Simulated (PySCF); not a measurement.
Isomers of C7H16BOP, from PBE0-D3(BJ)/def2-SVP geometry optimisation, gas phase in PySCF. One conformer each, no zero-point energy, no frequencies.

Problem. Which is lower in electronic energy at this level?
A. `[BH3-:1][P@@H+:2]([CH2:3][O:4][CH3:5])[C:6]1=[CH:7][CH2:8][CH2:9][CH2:10]1` with B1–P2–C3–O4 180°, P2–C3–O4–C5 179°, B1–P2–C6–C7 -10°, C6–C7–C8–C9 -14°, C7–C8–C9–C10 22°, C8–C9–C10–C6 -22°, P2–C6–C10–C9 -169°: A = 1398, B = 792.7, C = 559.0 MHz, dipole 5.07 D
B. `[BH3-:1][P@+:2]1([C:3]([CH3:4])([CH3:5])[CH3:6])[CH:7]=[C:8]1[O:9][CH3:10]` with C7–C8–O9–C10 -176°: A = 1530, B = 846.9, C = 774.1 MHz, dipole 4.85 D

Solution. A. That is `[BH3-][P@@H+](COC)C1=CCCC1`, 26.3 kcal/mol below the other.

```tsv
SMILES	mapped SMILES	E (Eh)	relative (kcal/mol)	relative (kJ/mol)	dipole (D)
[BH3-][P@@H+](COC)C1=CCCC1	[BH3-:1][P@@H+:2]([CH2:3][O:4][CH3:5])[C:6]1=[CH:7][CH2:8][CH2:9][CH2:10]1	-716.82518	0.0	0.0	5.07
[BH3-][P@+]1(C(C)(C)C)C=C1OC	[BH3-:1][P@+:2]1([C:3]([CH3:4])([CH3:5])[CH3:6])[CH:7]=[C:8]1[O:9][CH3:10]	-716.78320	26.3	110.2	4.85
```

As drawn, the higher has a three-membered ring, which the lower lacks.

Of two timed runs behind this (PBE0-D3(BJ)/def2-SVP geometry optimisation; inputs of 26 atoms), the shorter took 5.1 min of wall time and the longer 9.2 min, on one thread of Arm Neoverse N1 or Arm Neoverse V2. The hosts were shared with other jobs, which can slow a run.
